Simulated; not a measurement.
Reaction (substitution at a C–C bond): `C[CH2][Zn][F]` + `[OH][Ti]([OH])([F])[F]` → `C[O][Ti]([OH])([F])[F]` + `[CH3][Zn][F]`

Gas-phase electronic energies from the program, PBE0-D4/def2-TZVP geometries. CCSD(T)/CBS is the MP2 limit (def2-TZVPP, def2-QZVPP) plus CCSD(T) − MP2 in def2-TZVPP, frozen cores. DFT in def2-TZVPP. B3LYP here is the variant with VWN-RPA as its local correlation; programs differ in this. For Ti outer-core shells are correlated without core-valence functions, which leaves a few kJ/mol of doubt a bond. Scalar relativity is left out up to krypton. One conformer a species, not always the lowest.

```csv
level,ΔE (kcal/mol),difference from CCSD(T)/CBS
PBE0-D4,4.5,0.0
B3LYP-D4,3.1,-1.4
ωB97X-V,4.1,-0.4
ωB97M-V,4.8,0.3
r2SCAN,4.1,-0.4
PBE0,4.5,0.0
B3LYP,2.9,-1.6
HF/def2-TZVPP,2.2,-2.3
SCS-MP2/def2-TZVPP,4.1,-0.4
CCSD/def2-TZVPP,4.2,-0.3
CCSD(T)/def2-TZVPP,3.9,-0.6
HF/def2-QZVPP,2.2,-2.3
MP2/def2-QZVPP,5.1,0.6
SCS-MP2/def2-QZVPP,4.4,-0.1
HF/CBS(def2),2.2,-2.3
CCSD/CBS(def2),4.8,0.3
CCSD(T)/CBS,4.5,0
```

Largest T1 diagnostic among the species: 0.023, so the coupled-cluster value is less sure than usual.

In def2-TZVPP, CCSD(T) changes the Hartree–Fock value by +1.7 kcal/mol (the triples alone add −0.3 kcal/mol) and MP2 changes it by +2.5 kcal/mol.

CCSD(T)/CBS has its own doubt, a few kJ/mol and more with outer-core shells, so smaller differences from it don't rank the levels.

Wall times of runs on species here (6 to 10 atoms): PBE0-D4/def2-TZVPP single point (4 runs), 0.75 to 3.6 s each on 2 to 4 threads, plus one NVIDIA H100 GPU for one of the runs; PBE0-D4/def2-TZVP vibrational analysis (3 runs), 15 to 99 s each on 2 to 4 threads, plus one NVIDIA H100 GPU for one of the runs. They ran on various AMD EPYC, Arm Neoverse and Intel Xeon processors. The hosts and some GPUs were shared, and the program was a development build.
